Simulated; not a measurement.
U V, configuration [Rn] 5f2. Calculated with a radial shooting solver on a logarithmic mesh with Libxc functionals: scalar-relativistic Kohn-Sham, LDA (Slater exchange, Perdew-Wang correlation), spin-unpolarised, spherical densities, point nucleus.

Unscreened Slater integrals over Kohn-Sham orbitals (cm^-1).

integral,value
"F0(5f,5f)",150310
"F2(5f,5f)",75287
"F4(5f,5f)",49124
"F6(5f,5f)",36020
"F0(5f,6p)",126140
"F2(5f,6p)",58703
"G2(5f,6p)",40854
"G4(5f,6p)",30136
"F0(5f,6s)",141850
"G3(5f,6s)",47381
"F0(5f,5d)",176620
"F2(5f,5d)",82823
"F4(5f,5d)",52932
"G1(5f,5d)",97026
"G3(5f,5d)",59839
"G5(5f,5d)",42651
"F0(6p,6p)",114160
"F2(6p,6p)",62858
"F0(6p,6s)",123470
"G1(6p,6s)",77847
"F0(6p,5d)",138280
"F2(6p,5d)",47459
"G1(6p,5d)",14326
"G3(6p,5d)",13715
"F0(6s,6s)",136890
"F0(6s,5d)",160500
"G2(6s,5d)",28449
"F0(5d,5d)",224180
"F2(5d,5d)",118860
"F4(5d,5d)",80957

Derived for the open shells (J is the average intra-shell exchange parameter used in DFT+U). 5f: F4/F2 = 0.652, F6/F2 = 0.478, J = (286 F2 + 195 F4 + 250 F6)/6435 = 6234 cm^-1.

Timing: the calculation behind this took 0.17 s of wall time on one thread (processor not recorded).
